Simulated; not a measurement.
Species: Rn4+. Configuration: [Hg] 6p2.

Calculated with a radial shooting solver on a logarithmic mesh with Libxc functionals: scalar-relativistic Kohn-Sham, SCAN, spin-polarised, spherical densities, finite nucleus; open shells are filled with parallel spins first (spin-orbit coupling, left out, can overturn this in heavy ions); meta-GGA in the generalised Kohn-Sham scheme; Fermi nuclear charge, rms radius 5.6915 fm.

Energy parts (eV):
total: -640754.55
kinetic: 734289.35
electron-nucleus: -1603577.12
Hartree: 239954.05
exchange-correlation: -11420.82

Orbitals (lengths in bohr, moments of r in powers of bohr; <r^-3> diverges for s and p1/2):
| orbital | occ. | eigenvalue (eV) | <r^2> | <r> | <r^-3> |
|---|---|---|---|---|---|
| 1s up | 1 | -98709.21 | 0.0003153 | 0.01504 | - |
| 1s down | 1 | -98709.15 | 0.0003153 | 0.01504 | - |
| 2s up | 1 | -18044.01 | 0.004749 | 0.06323 | - |
| 2s down | 1 | -18043.98 | 0.004749 | 0.06323 | - |
| 2p up | 3 | -15307.94 | 0.004118 | 0.05799 | 35870 |
| 2p down | 3 | -15307.88 | 0.004118 | 0.05799 | 35870 |
| 3s up | 1 | -4473.155 | 0.03043 | 0.1630 | - |
| 3s down | 1 | -4473.111 | 0.03043 | 0.1630 | - |
| 3p up | 3 | -3695.650 | 0.03194 | 0.1659 | 8482 |
| 3p down | 3 | -3695.599 | 0.03194 | 0.1659 | 8481 |
| 3d up | 5 | -2947.711 | 0.02655 | 0.1507 | 993.8 |
| 3d down | 5 | -2947.653 | 0.02655 | 0.1507 | 993.8 |
| 4s up | 1 | -1107.322 | 0.1433 | 0.3564 | - |
| 4s down | 1 | -1107.263 | 0.1433 | 0.3565 | - |
| 4p up | 3 | -851.6586 | 0.1650 | 0.3812 | 2143 |
| 4p down | 3 | -851.6077 | 0.1650 | 0.3812 | 2142 |
| 4d up | 5 | -569.2905 | 0.1831 | 0.3986 | 225.7 |
| 4d down | 5 | -569.2147 | 0.1830 | 0.3986 | 225.7 |
| 4f up | 7 | -262.7505 | 0.1963 | 0.4071 | 47.96 |
| 4f down | 7 | -262.6376 | 0.1962 | 0.4071 | 47.98 |
| 5s up | 1 | -248.5094 | 0.6622 | 0.7697 | - |
| 5s down | 1 | -248.4976 | 0.6640 | 0.7707 | - |
| 5p up | 3 | -173.9411 | 0.8488 | 0.8691 | 443.7 |
| 5p down | 3 | -174.0307 | 0.8489 | 0.8694 | 442.2 |
| 5d up | 5 | -90.3857 | 1.301 | 1.067 | 35.02 |
| 5d down | 5 | -90.1493 | 1.283 | 1.061 | 35.37 |
| 6s up | 1 | -63.3531 | 3.461 | 1.764 | - |
| 6s down | 1 | -61.1851 | 3.358 | 1.738 | - |
| 6p up | 2 | -46.0756 | 4.794 | 2.077 | 71.43 |

The highest occupied level is 6p up at -46.076 eV. For comparison, the ionisation energy in NIST's Atomic Spectra Database is 53 eV (theoretical). In exact Kohn-Sham theory the highest level is minus the ionisation energy, but local and semilocal functionals leave it too shallow, through self-interaction and a potential that decays too fast; potentials with the right tail come closer. Spin moment in Bohr magnetons: 2. The electron density at the nucleus is 4.092e+06 e/bohr^3 (large components only). The spin density at the nucleus is -20.95 e/bohr^3 (1s -0.87, 2s 0.35, 3s 1.80, 4s 2.81, 5s 11.98, 6s -37.01). Summed over all electrons, <r^2> = 42.16 bohr^2, which gives a Langevin (diamagnetic) susceptibility term of -33.4 x 10^-6 cm^3/mol. The density falls to 0.001 e/bohr^3 at r = 3.53 bohr.

Empty levels of this run are not shown, since the potential may be unsettled where no density lies.

The run behind this took 0.49 s of wall time on one thread (processor not recorded).
